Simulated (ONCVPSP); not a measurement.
Plane-wave convergence, ONCV potential for Tm

```
Element                 : thulium
Generator               : ONCVPSP 4.0.1
Type                    : optimised norm-conserving Vanderbilt (ONCV)
Functional              : LDA (Perdew-Zunger)
Relativity              : scalar-relativistic
Frozen core             : [Kr] 4d10
Valence charge          : 23
Reference configuration : 4f13 5s2 5p6 6s2
Partial waves           : 5s+6s: rc 2.30 bohr, ncon 3, nbas 8, qcut 4.8 1/bohr, 2 projectors; 5p: rc 2.40 bohr, ncon 4, nbas 8, qcut 6.1 1/bohr, 3 projectors, debl 3.9 Ha; d scattering state at 0.2 Ha: rc 2.55 bohr, ncon 4, nbas 7, qcut 3.3 1/bohr, 1 projector; 4f: rc 0.85 bohr, ncon 4, nbas 9, qcut 18.1 1/bohr, 2 projectors, debl 2.3 Ha
Local potential         : polynomial inside 0.65 bohr (lpopt 1, dvloc0 -1 Ha)
Core correction         : Teter function, fcfact 5.5, rcfact 1.75
```

In the d channel the program set the typed energies aside and used 0.050 Ha.

**Question.** For each optimised wave give the share of its norm inside rc, the residual kinetic energy above qcut (Ha) and the cutoffs (Ha) for errors of 10, 1, 0.1 and 0.01 mHa per electron.

**Answer.**

```csv
wave,norm inside rc,residual KE,10 mHa,1 mHa,0.1 mHa,0.01 mHa
5s,0.982,1.5e-06,3.6,4.9,5.9,9.3
6s,0.094,6.5e-06,2.7,4.0,8.6,11.3
5p,0.940,4.8e-09,6.8,9.1,11.1,12.9
p projector 2,0.163,7.8e-06,6.9,8.2,12.6,18.6
p projector 3,0.108,8.9e-05,11.8,14.8,17.9,53.8
d projector 1,0.075,1.9e-03,3.7,6.2,21.9,26.8
4f,0.660,3.6e-04,135.7,153.2,481.7,not reached
f projector 2,0.089,1.1e-04,127.4,147.7,165.4,284.8
```

The occupied waves need 153 Ha and 482 Ha for 1 and 0.1 mHa. Note: ghosts flagged at negative energy: s at -363.8 eV; GHOST(+) flagged for d at 41.0 eV, p at 60.1 eV. A true bound ghost makes a file unfit for plane-wave use. Tests left out (the all-electron energies of this program are off by 10 to 40 meV for near-neutral 4f atoms).

The ONCVPSP run behind this needed 4.8 s on one thread (processor not recorded).
